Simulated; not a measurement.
Basis sets compared for Pr(CH2SiH3)3 (C3H15PrSi3). Charge 0, multiplicity 3. Geometry r2SCAN-D4/def2-SVP. The program on 4 threads of Intel Xeon on a shared host; times are rough, and most runs start from earlier orbitals.

| atom | x (Å) | y (Å) | z (Å) |
| --- | --- | --- | --- |
| Pr1 | -0.3285 | -0.0695 | 0.0316 |
| C2 | 0.9100 | -0.8299 | 2.0184 |
| Si3 | -0.5575 | -1.6211 | 2.7794 |
| H4 | 1.6586 | -1.5573 | 1.6486 |
| H5 | 1.4112 | -0.0900 | 2.6663 |
| H6 | -1.6466 | -1.4830 | 1.6751 |
| H7 | -0.5663 | -3.0916 | 3.0494 |
| H8 | -1.1562 | -0.8841 | 3.9324 |
| C9 | 0.5864 | -1.1337 | -1.9446 |
| Si10 | 2.3994 | -0.8549 | -2.2349 |
| H11 | 0.3684 | -2.2213 | -1.9091 |
| H12 | 0.0023 | -0.7060 | -2.7878 |
| H13 | 2.7138 | 0.6123 | -2.1163 |
| H14 | 3.2095 | -1.5527 | -1.1812 |
| H15 | 2.9461 | -1.2926 | -3.5639 |
| C16 | -0.5386 | 2.3528 | -0.3604 |
| Si17 | -2.3660 | 2.3372 | -0.2232 |
| H18 | -0.0402 | 3.0350 | 0.3500 |
| H19 | -0.1766 | 2.5672 | -1.3839 |
| H20 | -3.2001 | 2.7421 | -1.3942 |
| H21 | -2.7018 | 0.8241 | -0.0833 |
| H22 | -2.9271 | 2.9171 | 1.0315 |

In the def2 sets Pr takes a core potential; there is no spin–orbit coupling. With an open 4f shell the SCF may have ended on a state above the lowest.

```json
{"level": "PBE-D4/def2-SVP", "functions": "249", "energy (Eh)": "-1507.7415", "HOMO (eV)": "-4.39", "LUMO (eV)": "-3.78", "wall time": "58 s"}
{"level": "PBE0-D4/def2-SVP", "functions": "249", "energy (Eh)": "-1507.8376", "HOMO (eV)": "-6.52", "LUMO (eV)": "-1.62", "wall time": "3.4 min"}
```

Question: Estimate the rows for PBE-D4/def2-TZVP (with forces), PBE0-D4/def2-TZVP.

Answer: 
```json
{"level": "PBE-D4/def2-TZVP (with forces)", "functions": "387", "energy (Eh)": "-1508.1924", "HOMO (eV)": "-4.53", "LUMO (eV)": "-3.91", "wall time": "2.8 min"}
{"level": "PBE0-D4/def2-TZVP", "functions": "387", "energy (Eh)": "-1508.2802", "HOMO (eV)": "-6.55", "LUMO (eV)": "-1.71", "wall time": "7.7 min"}
```
